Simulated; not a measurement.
`c1cc2sc(-c3cc4sc(-c5cc6sc(-c7cc8sccc8s7)cc6s5)cc4s3)cc2s1`. The state is a triplet with charge 0. Geometry r2SCAN-D4/def2-SVP, that of the neutral singlet; atoms count from 1.

```xyz
42

C     5.756    9.628   -1.876
C     5.366    8.697   -2.812
C     4.665    7.626   -2.199
S     3.917    6.164   -2.758
C     3.429    5.734   -1.118
C     2.701    4.516   -0.886
C     2.298    3.560   -1.812
C     1.602    2.498   -1.197
S     0.856    1.035   -1.757
C     0.365    0.607   -0.117
C    -0.362   -0.609    0.116
C    -0.768   -1.564   -0.811
C    -1.463   -2.626   -0.196
S    -2.213   -4.087   -0.754
C    -2.700   -4.516    0.886
C    -3.428   -5.735    1.118
C    -3.830   -6.689    0.192
C    -4.530   -7.752    0.809
S    -5.279   -9.217    0.257
C    -5.760   -9.625    1.877
C    -5.372   -8.693    2.813
C    -4.669   -7.623    2.199
S    -3.922   -6.160    2.757
C    -2.294   -3.562    1.812
C    -1.598   -2.500    1.197
S    -0.849   -1.039    1.756
C     0.768    1.564    0.810
C     1.464    2.625    0.195
S     2.210    4.088    0.753
C     3.832    6.687   -0.192
C     4.530    7.752   -0.808
S     5.280    9.216   -0.256
H     6.308   10.552   -2.049
H     5.578    8.791   -3.878
H     2.507    3.641   -2.881
H    -0.563   -1.482   -1.880
H    -3.621   -6.609   -0.876
H    -6.312  -10.549    2.050
H    -5.587   -8.785    3.878
H    -2.499   -3.645    2.881
H     0.560    1.483    1.878
H     3.626    6.605    0.877
```

Single mean-field runs in def2-SVP are fitted with def2-universal-jkfit. At PBE0-D4/def2-SVP a singlet of charge 0 lies 1.77 eV below the triplet at the same geometry.

Estimate the Mulliken populations of the heavy atoms from the PBE0/def2-SVP orbitals of the program.


```tsv
atom	charge (e)	spin (α − β)
C1	-0.12	0.13
C2	0.00	-0.06
C3	-0.07	0.12
S4	0.13	0.02
C5	-0.10	-0.10
C6	-0.09	0.30
C7	-0.04	-0.09
C8	-0.04	0.20
S9	0.12	0.03
C10	-0.09	0.15
C11	-0.09	0.15
C12	-0.04	0.22
C13	-0.05	-0.02
S14	0.13	0.00
C15	-0.09	0.30
C16	-0.10	-0.10
C17	-0.03	0.21
C18	-0.09	-0.07
S19	0.13	0.00
C20	-0.12	0.13
C21	0.00	-0.06
C22	-0.07	0.12
S23	0.13	0.02
C24	-0.04	-0.09
C25	-0.04	0.20
S26	0.12	0.03
C27	-0.04	0.22
C28	-0.05	-0.02
S29	0.13	0.00
C30	-0.03	0.21
C31	-0.09	-0.07
S32	0.13	0.00
```
Mulliken values depend strongly on the basis.

Where does the spin sit?

Summed by element: C 1.94, S 0.10, H -0.04, of 2 unpaired in all. Largest on single atoms: C15 0.30, C6 0.30, C27 0.22.

And the Mayer bond orders between heavy atoms (over 0.3)?

C1–C2 1.55 (1.38 Å); C1–S32 1.15 (1.74 Å); C2–C3 1.28 (1.42 Å); C3–S4 1.07 (1.73 Å); C3–C31 1.39 (1.40 Å); S4–C5 1.08 (1.76 Å); C5–C6 1.27 (1.44 Å); C5–C30 1.43 (1.39 Å); C6–C7 1.35 (1.39 Å); C6–S29 1.06 (1.76 Å); C7–C8 1.40 (1.41 Å); C8–S9 1.05 (1.73 Å); C8–C28 1.27 (1.40 Å); S9–C10 1.04 (1.76 Å); C10–C11 1.43 (1.44 Å); C10–C27 1.24 (1.39 Å); C11–C12 1.24 (1.39 Å); C11–S26 1.04 (1.76 Å); C12–C13 1.45 (1.41 Å); C13–S14 1.05 (1.74 Å); C13–C25 1.27 (1.40 Å); S14–C15 1.06 (1.76 Å); C15–C16 1.27 (1.44 Å); C15–C24 1.35 (1.39 Å); C16–C17 1.43 (1.39 Å); C16–S23 1.08 (1.76 Å); C17–C18 1.31 (1.41 Å); C18–S19 1.08 (1.74 Å); C18–C22 1.39 (1.40 Å); S19–C20 1.15 (1.74 Å); C20–C21 1.55 (1.38 Å); C21–C22 1.28 (1.42 Å); C22–S23 1.07 (1.73 Å); C24–C25 1.40 (1.41 Å); C25–S26 1.05 (1.73 Å); C27–C28 1.45 (1.41 Å); C28–S29 1.05 (1.74 Å); C30–C31 1.31 (1.41 Å); C31–S32 1.08 (1.74 Å).
